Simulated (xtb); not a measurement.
xtb input (GFN-FF):

```bash
xtb mol.xyz --gfnff --opt tight --chrg 0 --uhf 0
```
mol.xyz:
```
2

Cd    -0.00000000    -0.00000000    -1.34399523
Te     0.00000000     0.00000000     1.24061099
```

Output:

```
           -------------------------------------------------
          |                Calculation Setup                |
           -------------------------------------------------

          ==================== Thresholds ====================
          CN  :   150.00000
          rep :   500.00000
          disp:  2500.00000
          HB1 :   250.00000
          HB2 :   450.00000

          Pauling EN used:
          Z :48  EN :  1.69
          Z :52  EN :  2.10
          electric field strengths (au): 0.000

           -------------------------------------------------
          |           Force Field Initialization            |
           -------------------------------------------------

          distances ...
          ----------------------------------------
          generating topology and atomic info file ...
          pair mat ...
          computing topology distances matrix with Floyd-Warshall algo ...
          making topology EEQ charges ...
          #fragments for EEQ constrain: 1
          ----------------------------------------
          generating topology and atomic info file ...
          pair mat ...
          computing topology distances matrix with Floyd-Warshall algo ...
          making topology EEQ charges ...
          #fragments for EEQ constrain: 1
          rings ...
          # BATM   0
          # H in HB   0

  atom   neighbors  erfCN metchar sp-hybrid imet pi  qest     coordinates
    1  Cd      1    0.97   0.04         2    2    0   0.143   -0.000000   -0.000000   -2.539783
    2  Te      1    0.97   0.01         1    0    0  -0.143    0.000000    0.000000    2.344415

          #atoms :   2
          #bonds :   1
          #angl  :   0
          #tors  :   0
          #nmol  :   1
          #optfrag :   1
           -------------------------------------------------
          |                   G F N - F F                   |
          |          A general generic force-field          |
          |                  Version 1.0.3                  |
           -------------------------------------------------
          Number of HB bonds (bound hydrogen)     0
          Number of HB bonds (unbound hydrogen)   0
          Number of XB bonds                      0

 E+G (total)                   0 d,  0 h,  0 min,  0.000 sec
 distance/D3 list               ...        0 min,  0.000 sec (  2.061%)
 non bonded repulsion           ...        0 min,  0.000 sec ( 17.059%)
 dCN                            ...        0 min,  0.000 sec (  3.092%)
 EEQ energy and q               ...        0 min,  0.000 sec ( 12.849%)
 D3                             ...        0 min,  0.000 sec ( 23.709%)
 EEQ gradient                   ...        0 min,  0.000 sec ( 11.412%)
 bonds                          ...        0 min,  0.000 sec (  6.687%)
 bend and torsion               ...        0 min,  0.000 sec (  0.692%)
 bonded ATM                     ...        0 min,  0.000 sec (  0.469%)
 HB/XB (incl list setup)        ...        0 min,  0.000 sec ( 11.460%)

         :::::::::::::::::::::::::::::::::::::::::::::::::::::
         ::                     SUMMARY                     ::
         :::::::::::::::::::::::::::::::::::::::::::::::::::::
         :: total energy              -0.042109485096 Eh    ::
         :: gradient norm              0.003978757304 Eh/a0 ::
         ::.................................................::
         :: bond energy               -0.040564836644 Eh    ::
         :: angle energy               0.000000000000 Eh    ::
         :: torsion energy             0.000000000000 Eh    ::
         :: repulsion energy           0.002158756694 Eh    ::
         :: electrostat energy        -0.002906732676 Eh    ::
         :: dispersion energy         -0.000796672469 Eh    ::
         :: HB energy                  0.000000000000 Eh    ::
         :: XB energy                  0.000000000000 Eh    ::
         :: bonded atm energy          0.000000000000 Eh    ::
         :: external energy            0.000000000000 Eh    ::
         :: add. restraining           0.000000000000 Eh    ::
         :: total charge               0.000000000000 e     ::
         :::::::::::::::::::::::::::::::::::::::::::::::::::::

      -----------------------------------------------------------
     |                   =====================                   |
     |                        A N C O P T                        |
     |                   =====================                   |
     |               Approximate Normal Coordinate               |
     |                Rational Function Optimizer                |
      -----------------------------------------------------------
      -----------------------------------------------------------
     |                   =====================                   |
     |                        A N C O P T                        |
     |                   =====================                   |
     |               Approximate Normal Coordinate               |
     |                Rational Function Optimizer                |
      -----------------------------------------------------------

          ...................................................
          :                      SETUP                      :
          :.................................................:
          :   optimization level             tight          :
          :   max. optcycles                   200          :
          :   ANC micro-cycles                  20          :
          :   degrees of freedom                 1          :
          :.................................................:
          :   RF solver                   davidson          :
          :   write xtbopt.log                true          :
          :   linear (good luck)              true          :
          :   energy convergence         0.1000000E-05 Eh   :
          :   grad. convergence          0.8000000E-03 Eh/α :
          :   maxmium RF displ.          1.0000000          :
          :   Hlow (freq-cutoff)         0.1000000E-01      :
          :   Hmax (freq-cutoff)         5.0000000          :
          :   S6 in model hess.         20.0000000          :
          ...................................................

generating ANC from exact Hessian ...
Using GFN-FF Lindh-Hessian
 Shifting diagonal of input Hessian by    0.0000000000000000
 Lowest  eigenvalues of input Hessian
    0.000000    0.000000    0.000000    0.000000    0.000000    0.028746
 Highest eigenvalues
    0.000000    0.000000    0.000000    0.000000    0.000000    0.028746

........................................................................
.............................. CYCLE    1 ..............................
........................................................................
     iter. time                 ...        0 min,  0.000 sec
 * total energy  :    -0.0421095 Eh     change        0.0000000E+00 Eh
   gradient norm :     0.0039788 Eh/α   predicted     0.0000000E+00 (   0.00%)
   displ. norm   :     0.1358584 α      lambda       -0.5405433E-03
   maximum displ.:     0.1358584 α      in ANC's #1, #1, #1, ...

........................................................................
.............................. CYCLE    2 ..............................
........................................................................
     iter. time                 ...        0 min,  0.000 sec
 * total energy  :    -0.0415215 Eh     change        0.5879988E-03 Eh
   gradient norm :     0.0134369 Eh/α   predicted    -0.2752623E-03 (-146.81%)
   displ. norm   :     0.1036933 α      lambda       -0.1393309E-02
   maximum displ.:     0.1036933 α      in ANC's #1, #1, #1, ...

........................................................................
.............................. CYCLE    3 ..............................
........................................................................
     iter. time                 ...        0 min,  0.000 sec
 * total energy  :    -0.0421787 Eh     change       -0.6571728E-03 Eh
   gradient norm :     0.0002812 Eh/α   predicted    -0.7041473E-03 (   7.15%)
   displ. norm   :     0.0031884 α      lambda       -0.6007161E-06
   maximum displ.:     0.0031884 α      in ANC's #1, #1, #1, ...

........................................................................
.............................. CYCLE    4 ..............................
........................................................................
     iter. time                 ...        0 min,  0.000 sec
 * total energy  :    -0.0421790 Eh     change       -0.2912800E-06 Eh
   gradient norm :     0.0000989 Eh/α   predicted    -0.2988712E-06 (   2.61%)
   displ. norm   :     0.0008297 α      lambda       -0.5398664E-07
   maximum displ.:     0.0008297 α      in ANC's #1, #1, #1, ...

   *** GEOMETRY OPTIMIZATION CONVERGED AFTER 4 ITERATIONS ***

------------------------------------------------------------------------
 total energy gain   :        -0.0000695 Eh       -0.0436 kcal/mol
 total RMSD          :         0.0249987 a0        0.0132 Å
 total power (kW/mol):        -0.0455953 (step) -117.6599 (real)
------------------------------------------------------------------------

 ANCopt (total)                0 d,  0 h,  0 min,  0.002 sec
 optimizer setup                ...        0 min,  0.000 sec ( 11.893%)
 model hessian                  ...        0 min,  0.000 sec (  2.961%)
 ANC generation                 ...        0 min,  0.000 sec ( 25.464%)
 coordinate transformation      ...        0 min,  0.000 sec (  2.405%)
 single point calculation       ...        0 min,  0.000 sec (  9.846%)
 optimization log               ...        0 min,  0.000 sec (  9.467%)
 hessian update                 ...        0 min,  0.000 sec (  0.896%)
 rational function              ...        0 min,  0.000 sec ( 17.947%)

================
 final structure:
================
2
 xtb: 6.7.1
Cd           0.00000000000000        0.00000000000000       -1.33076647840522
Te           0.00000000000000        0.00000000000000        1.22738223840522
Note: The following floating-point exceptions are signalling: IEEE_DIVIDE_BY_ZERO IEEE_UNDERFLOW_FLAG IEEE_DENORMAL
normal termination of xtb

 Bond Distances (Angstroems)
 ---------------------------
Cd1-Te2=2.5581       Te2-Cd1=2.5581
 Te Cd Rav=2.5581 sigma=0.0000  Rmin=2.5581  Rmax=2.5581     1

 selected bond angles (degree)
 --------------------

 selected dihedral angles (degree)
 ---------------------------------

           -------------------------------------------------
          |                Final Singlepoint                |
           -------------------------------------------------
         :::::::::::::::::::::::::::::::::::::::::::::::::::::
         ::                     SUMMARY                     ::
         :::::::::::::::::::::::::::::::::::::::::::::::::::::
         :: total energy              -0.042178950373 Eh    ::
         :: gradient norm              0.000098912520 Eh/a0 ::
         ::.................................................::
         :: bond energy               -0.040984667380 Eh    ::
         :: angle energy               0.000000000000 Eh    ::
         :: torsion energy             0.000000000000 Eh    ::
         :: repulsion energy           0.002518551016 Eh    ::
         :: electrostat energy        -0.002917920575 Eh    ::
         :: dispersion energy         -0.000794913434 Eh    ::
         :: HB energy                  0.000000000000 Eh    ::
         :: XB energy                  0.000000000000 Eh    ::
         :: bonded atm energy          0.000000000000 Eh    ::
         :: external energy            0.000000000000 Eh    ::
         :: add. restraining           0.000000000000 Eh    ::
         :: total charge              -0.000000000000 e     ::
         :::::::::::::::::::::::::::::::::::::::::::::::::::::

           -------------------------------------------------
          |                Property Printout                |
           -------------------------------------------------

molecular dipole:
                 x           y           z       tot (Debye)
 q only:        0.000       0.000      -0.378       0.960
           -------------------------------------------------
          |                Geometry Summary                 |
           -------------------------------------------------

      molecular mass/u    :      240.0146843
   center of mass at/Å    :        0.0000000       0.0000000       0.0292660
  moments of inertia/u·Å² :        0.0000000E+00   0.3910985E+03   0.3910985E+03
rotational constants/cm⁻¹ :             Infinity   0.4310329E-01   0.4310329E-01

 * 1 selected distances

     #   Z          #   Z                                           value/Å
     0   0          0   0                                         0.0000000 (max)

 * 0 distinct bonds (by element types)

   Z      Z             #   av. dist./Å        max./Å        min./Å

optimized geometry written to: xtbopt.xyz

           -------------------------------------------------
          | TOTAL ENERGY               -0.042178950373 Eh   |
          | GRADIENT NORM               0.000098912520 Eh/α |
           -------------------------------------------------
########################################################################
[WARNING] Runtime exception occurred
-1- gfnff_setup: Could not read topology file.
########################################################################

------------------------------------------------------------------------
------------------------------------------------------------------------
 total:
 SCF:
 ANC optimizer:
```
